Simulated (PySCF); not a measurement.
**Shieldings and the share of exact exchange**

Molecule: `[C@@H]1([AlH2])[C@H]2C[C@@H]12`, C$_{4}$H$_{7}$Al.

Bonds (- single, = double, # triple, : aromatic): Al1-C2 1.952 Å, C2-C3 1.509 Å, C3-C4 1.494 Å, C4-C5 1.494 Å, C5-C2 1.510 Å, C5-C3 1.464 Å. Al1 carries H6, H7; C2 carries H8; C3 carries H9; C4 carries H10, H11; C5 carries H12. Stereochemistry as in [AlH2][C@@H]1[C@H]2C[C@@H]12. H11 is cis to C2 on the ring; H10 is trans to C2 on the ring.

GIAO shieldings (ppm, equivalent atoms averaged) in PySCF 2.14.0 with density-fitted response routines on the PBE0-D3(BJ)/def2-SVP geometry, basis pcSseg-2, gas phase, non-relativistic:

```tsv
functional	exact exchange (%)	σ(Al1)	σ(C2)	σ(C4)	σ(C3/C5)
BLYP	0	252.8	134.5	134.7	174.5
BP86	0	258.7	139.4	138.5	177.8
PBE	0	257.6	139.9	139.0	178.4
B3LYP	20	270.5	141.4	139.7	179.5
mPW1PW91	25	284.3	147.5	143.9	183.2
BHandHLYP	50	296.2	150.1	146.2	186.3
HF	100	343.8	163.9	156.3	196.7
```

Problem. Fit each shielding as a line in the percentage of exact exchange.

Solution. σ(Al1) = 256.5 + 0.86 x (rms 3.4 ppm); σ(C2) = 138.1 + 0.26 x (rms 2.1 ppm); σ(C4) = 137.4 + 0.19 x (rms 1.5 ppm); σ(C3/C5) = 176.8 + 0.20 x (rms 1.3 ppm). The functionals also differ in their semilocal parts, which the line can't hold; Hartree–Fock has no correlation at all.

Problem. What does the line predict for PBE0 (25 %), and what does the run give?

Solution. σ(Al1): 278.0 predicted, 281.7 computed; σ(C2): 144.6 predicted, 148.0 computed; σ(C4): 142.2 predicted, 144.7 computed; σ(C3/C5): 181.8 predicted, 184.1 computed ppm.

Time and hardware: 8 timed runs behind this (inputs of 12 atoms) needed 10 to 27 s of wall time each (median 18 s), on one thread of AMD EPYC 9R45. Of these: HF/pcSseg-2 NMR shielding, 10 s; BHandHLYP/pcSseg-2 NMR shielding, 17 s; PBE0/pcSseg-2 NMR shielding, 17 s; B3LYP/pcSseg-2 NMR shielding, 18 s; BLYP/pcSseg-2 NMR shielding, 27 s; PBE/pcSseg-2 NMR shielding, 27 s. The times give a sense of scale, and aren't a controlled comparison. The hosts were shared, so the times are rough.
